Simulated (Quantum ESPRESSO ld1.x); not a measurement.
ld1.x (Quantum ESPRESSO 7.5) input

```
 &input
    atom='Lr',
    iswitch=1,
    rel=1,
    lsd=1,
    dft='PW',
    config='[Ar] 3d10 4s2 4p4 5s0 4d0',
    verbosity='high',
    prefix='ld1',
    max_out_wfc=37,
    file_charge='ld1.rho',
 /
```

Output:

```
     Program LD1 v.7.5 starts

     --------------------------- All-electron run ----------------------------

     scalar relativistic calculation

     atomic number is103.00
     dft =PW   lsd =1 sic =0 latt =0  beta=0.20 tr2=1.0E-14
     Exchange-correlation= PW
                           (   1   4   0   0   0   0   0)
     mesh =2155 r(mesh) =  99.21319 a.u. xmin = -8.00 dx = 0.00800
     1 Ry =  13.60569312 eV, c = 137.03599908

     n l     nl                  e(Ry)          e(Ha)          e(eV)
     1 0     1S 1( 1.00)  -11670.522479857   -5835.261239928-158785.5474459
     2 0     2S 1( 1.00)   -2549.158194825   -1274.579097413 -34683.0641208
     2 1     2P 1( 3.00)   -2082.052278290   -1041.026139145 -28327.7643644
     3 0     3S 1( 1.00)    -895.685484745    -447.842742373 -12186.4218402
     3 1     3P 1( 3.00)    -767.623215007    -383.811607503 -10444.0458975
     3 2     3D 1( 5.00)    -680.915300847    -340.457650424  -9264.3246261
     4 0     4S 1( 1.00)    -435.536598283    -217.768299142  -5925.7773001
     4 1     4P 1( 3.00)    -387.991968881    -193.995984440  -5278.8996628
     5 0     5S 1( 0.00)    -256.203849627    -128.101924813  -3485.8309549
     4 2     4D 1( 0.00)    -353.434789309    -176.717394654  -4808.7252823
     1 0     1S 2( 1.00)  -11670.239731805   -5835.119865902-158781.7004627
     2 0     2S 2( 1.00)   -2548.979362838   -1274.489681419 -34680.6309876
     2 1     2P 2( 3.00)   -2081.822064811   -1040.911032406 -28324.6321505
     3 0     3S 2( 1.00)    -895.443154108    -447.721577054 -12183.1247639
     3 1     3P 2( 3.00)    -767.352456332    -383.676228166 -10440.3620380
     3 2     3D 2( 5.00)    -680.668759094    -340.334379547  -9260.9702546
     4 0     4S 2( 1.00)    -434.636941764    -217.318470882  -5913.5368496
     4 1     4P 2( 1.00)    -387.075416137    -193.537708069  -5266.4293274
     5 0     5S 2( 0.00)    -255.725441117    -127.862720558  -3479.3218756
     4 2     4D 2( 0.00)    -352.558935768    -176.279467884  -4796.8086878

     final scf error:  5.5E-15 reached in  19 iterations

     Etot =  -66408.282311 Ry,  -33204.141156 Ha, -903530.709953 eV
     Total magnetization:    2.00 Bohr mag.

     Ekin =   85221.448688 Ry,   42610.724344 Ha, 1159496.878348 eV
     Encl = -160974.155363 Ry,  -80487.077681 Ha,-2190164.958598 eV
     Eh   =   10102.976034 Ry,    5051.488017 Ha,  137457.991554 eV
     Exc  =    -758.551671 Ry,    -379.275836 Ha,  -10320.621256 eV

     normalization and overlap integrals

     s(1S/1S) =  1.000000  <r> =   0.0114  <r2> =    0.0002  r(max) =   0.0065
     s(1S/2S) = -0.072886
     s(1S/3S) = -0.031875
     s(1S/4S) = -0.018062
     s(1S/5S) = -0.012014
     s(2S/2S) =  1.000000  <r> =   0.0477  <r2> =    0.0027  r(max) =   0.0400
     s(2S/3S) = -0.021589
     s(2S/4S) = -0.011560
     s(2S/5S) = -0.007544
     s(2P/2P) =  1.000000  <r> =   0.0463  <r2> =    0.0026  r(max) =   0.0358
     s(2P/3P) = -0.015616
     s(2P/4P) = -0.008221
     s(3S/3S) =  1.000000  <r> =   0.1222  <r2> =    0.0171  r(max) =   0.1141
     s(3S/4S) = -0.008812
     s(3S/5S) = -0.005395
     s(3P/3P) =  1.000000  <r> =   0.1285  <r2> =    0.0192  r(max) =   0.1197
     s(3P/4P) = -0.007257
     s(3D/3D) =  1.000000  <r> =   0.1170  <r2> =    0.0159  r(max) =   0.0972
     s(3D/4D) = -0.005450
     s(4S/4S) =  1.000000  <r> =   0.2426  <r2> =    0.0663  r(max) =   0.2401
     s(4S/5S) = -0.004511
     s(4P/4P) =  1.000000  <r> =   0.2581  <r2> =    0.0756  r(max) =   0.2580
     s(5S/5S) =  1.000000  <r> =   0.4070  <r2> =    0.1856  r(max) =   0.4237
     s(4D/4D) =  1.000000  <r> =   0.2551  <r2> =    0.0745  r(max) =   0.2519
     s(1S/1S) =  1.000000  <r> =   0.0114  <r2> =    0.0002  r(max) =   0.0065
     s(1S/2S) = -0.072885
     s(1S/3S) = -0.031876
     s(1S/4S) = -0.018074
     s(1S/5S) = -0.011993
     s(2S/2S) =  1.000000  <r> =   0.0477  <r2> =    0.0027  r(max) =   0.0400
     s(2S/3S) = -0.021589
     s(2S/4S) = -0.011567
     s(2S/5S) = -0.007530
     s(2P/2P) =  1.000000  <r> =   0.0463  <r2> =    0.0026  r(max) =   0.0358
     s(2P/3P) = -0.015618
     s(2P/4P) = -0.008221
     s(3S/3S) =  1.000000  <r> =   0.1221  <r2> =    0.0171  r(max) =   0.1141
     s(3S/4S) = -0.008818
     s(3S/5S) = -0.005385
     s(3P/3P) =  1.000000  <r> =   0.1285  <r2> =    0.0191  r(max) =   0.1197
     s(3P/4P) = -0.007259
     s(3D/3D) =  1.000000  <r> =   0.1170  <r2> =    0.0159  r(max) =   0.0972
     s(3D/4D) = -0.005452
     s(4S/4S) =  1.000000  <r> =   0.2425  <r2> =    0.0663  r(max) =   0.2401
     s(4S/5S) = -0.004507
     s(4P/4P) =  1.000000  <r> =   0.2582  <r2> =    0.0756  r(max) =   0.2580
     s(5S/5S) =  1.000000  <r> =   0.4075  <r2> =    0.1860  r(max) =   0.4237
     s(4D/4D) =  1.000000  <r> =   0.2551  <r2> =    0.0745  r(max) =   0.2519

     ------------------------ End of All-electron run ------------------------
```

Run on one thread of a shared host, so times are rough (Intel(R) Xeon(R) Processor @ 2.60GHz): 0.47 s of CPU time, 1.8 s wall, 19 iterations on 2155 mesh points.
